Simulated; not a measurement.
Coupled-cluster run, `O=C=[N][Ge]([Cl])([Cl])[Cl]`.

```yaml
crystal:
  periodic: [false, false, false]
  atoms:
    - {symbol: O, position_ang: [0.400212, 2.605430, 1.369740]}
    - {symbol: C, position_ang: [0.147460, 1.768484, 0.610050]}
    - {symbol: N, position_ang: [-0.142371, 0.960965, -0.239582]}
    - {symbol: Ge, position_ang: [-0.095488, -0.832524, -0.392695]}
    - {symbol: Cl, position_ang: [-1.458230, -1.710105, 0.970519]}
    - {symbol: Cl, position_ang: [1.858261, -1.548430, 0.006621]}
    - {symbol: Cl, position_ang: [-0.648644, -1.311921, -2.370154]}
basis:
  gaussian: {orbitals: def2-SVP}
correlation: {method: ccsd_t}
```

```sh
$ dft run in.yaml --threads 4 --pin off --events-out ev --progress --plain --max-ram 11315MiB
```

Output of the program, abridged:

```
Functional definition: HF
1203 factors; integrals over basis functions are off by at most 7.1e-4 eV
mean field evaluation 1: about -98511.8359 eV, gradient 4.0e1 eV
mean field evaluation 2: about -98512.1823 eV, gradient 4.1e1 eV
mean field evaluation 4: about -98515.7420 eV, gradient 3.8e0 eV
mean field evaluation 8: about -98515.7999 eV, gradient 5.7e-1 eV
mean field -98515.80084797 eV, -3620.3889047548 hartree, gradient 9.0e-6 eV, S^2 0.000000; 0 other end points of the search recorded, 0 dependent functions left out
27 core orbitals not correlated: weight in the atoms' cores, before any rotation towards them, 1.000 or more for the frozen orbitals, at most 0.000 for the correlated occupied ones
reference -98515.80084797 eV, -3620.3889047548 hartree; 25, 25 occupied and 76, 76 virtual orbitals, 1203 factors
second order -29.02033201 eV of doubles, -0.00000000 eV of singles
cycle   1  -28.70680482 eV  change    3.1e-1 eV  update   1.4e-1
cycle   2  -29.47362086 eV  change   -7.7e-1 eV  update   4.4e-2
cycle   3  -29.63896698 eV  change   -1.7e-1 eV  update   2.0e-2
cycle   4  -29.62821260 eV  change    1.1e-2 eV  update   4.3e-3
cycle   5  -29.62540568 eV  change    2.8e-3 eV  update   1.6e-3
cycle   6  -29.62585196 eV  change   -4.5e-4 eV  update   4.9e-4
cycle   7  -29.62567176 eV  change    1.8e-4 eV  update   1.5e-4
cycle   8  -29.62562246 eV  change    4.9e-5 eV  update   4.8e-5
perturbative correction -0.96687067 eV, -0.0355318417 hartree
Total energy: -98546.39334110 eV, -3621.5131581411 hartree
```

It took 16 s on 4 threads of an Arm Neoverse V2 on a shared host, with 0.7 GiB of host memory at the peak.

Correlation energy per correlated electron: -0.612 eV. T1 diagnostic: 0.0129.
